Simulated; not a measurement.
Species: Hg3+. Configuration: [Xe] 4f14 5d9 (the NIST ground configuration).

Calculated with a radial shooting solver on a logarithmic mesh with Libxc functionals: scalar-relativistic Kohn-Sham, HCTH/407, spin-polarised, spherical densities, point nucleus; open shells are filled with parallel spins first (spin-orbit coupling, left out, can overturn this in heavy ions).

Energy parts (eV):
total: -534199.52
kinetic: 599756.87
electron-nucleus: -1328229.51
Hartree: 204636.84
exchange-correlation: -10363.72

Orbitals (lengths in bohr, moments of r in powers of bohr):
[
 {"orbital": "1s up", "occ.": "1", "eigenvalue (eV)": "-83202.13", "<1/r>": "97.62"},
 {"orbital": "1s down", "occ.": "1", "eigenvalue (eV)": "-83202.13", "<1/r>": "97.62"},
 {"orbital": "2s up", "occ.": "1", "eigenvalue (eV)": "-14786.65", "<1/r>": "22.90"},
 {"orbital": "2s down", "occ.": "1", "eigenvalue (eV)": "-14786.56", "<1/r>": "22.90"},
 {"orbital": "2p up", "occ.": "3", "eigenvalue (eV)": "-12759.04", "<1/r>": "20.28"},
 {"orbital": "2p down", "occ.": "3", "eigenvalue (eV)": "-12758.96", "<1/r>": "20.28"},
 {"orbital": "3s up", "occ.": "1", "eigenvalue (eV)": "-3537.877", "<1/r>": "8.490"},
 {"orbital": "3s down", "occ.": "1", "eigenvalue (eV)": "-3537.831", "<1/r>": "8.490"},
 {"orbital": "3p up", "occ.": "3", "eigenvalue (eV)": "-2951.990", "<1/r>": "7.723"},
 {"orbital": "3p down", "occ.": "3", "eigenvalue (eV)": "-2951.941", "<1/r>": "7.723"},
 {"orbital": "3d up", "occ.": "5", "eigenvalue (eV)": "-2336.304", "<1/r>": "7.265"},
 {"orbital": "3d down", "occ.": "5", "eigenvalue (eV)": "-2336.231", "<1/r>": "7.265"},
 {"orbital": "4s up", "occ.": "1", "eigenvalue (eV)": "-805.9601", "<1/r>": "3.647"},
 {"orbital": "4s down", "occ.": "1", "eigenvalue (eV)": "-805.8741", "<1/r>": "3.647"},
 {"orbital": "4p up", "occ.": "3", "eigenvalue (eV)": "-613.7174", "<1/r>": "3.288"},
 {"orbital": "4p down", "occ.": "3", "eigenvalue (eV)": "-613.6385", "<1/r>": "3.288"},
 {"orbital": "4d up", "occ.": "5", "eigenvalue (eV)": "-385.8031", "<1/r>": "2.952"},
 {"orbital": "4d down", "occ.": "5", "eigenvalue (eV)": "-385.7109", "<1/r>": "2.952"},
 {"orbital": "5s up", "occ.": "1", "eigenvalue (eV)": "-153.7020", "<1/r>": "1.510"},
 {"orbital": "5s down", "occ.": "1", "eigenvalue (eV)": "-153.0702", "<1/r>": "1.512"},
 {"orbital": "4f up", "occ.": "7", "eigenvalue (eV)": "-132.6649", "<1/r>": "2.542"},
 {"orbital": "4f down", "occ.": "7", "eigenvalue (eV)": "-132.5320", "<1/r>": "2.543"},
 {"orbital": "5p up", "occ.": "3", "eigenvalue (eV)": "-101.7762", "<1/r>": "1.288"},
 {"orbital": "5p down", "occ.": "3", "eigenvalue (eV)": "-100.9995", "<1/r>": "1.290"},
 {"orbital": "5d up", "occ.": "5", "eigenvalue (eV)": "-43.4350", "<1/r>": "0.9487"},
 {"orbital": "5d down", "occ.": "4", "eigenvalue (eV)": "-42.5868", "<1/r>": "0.9469"}
]

The highest occupied level is 5d down at -42.587 eV. For comparison, the ionisation energy in NIST's Atomic Spectra Database is 48.6 eV (measured). In exact Kohn-Sham theory the highest level is minus the ionisation energy, but local and semilocal functionals leave it too shallow, through self-interaction and a potential that decays too fast; potentials with the right tail come closer. Summed over all electrons, <r^2> = 37.12 bohr^2, which gives a Langevin (diamagnetic) susceptibility term of -29.4 x 10^-6 cm^3/mol. The density falls to 0.001 e/bohr^3 at r = 3.23 bohr. Spin moment in Bohr magnetons: 1.

Timing: the run behind this took 0.34 s on one thread (processor not recorded).
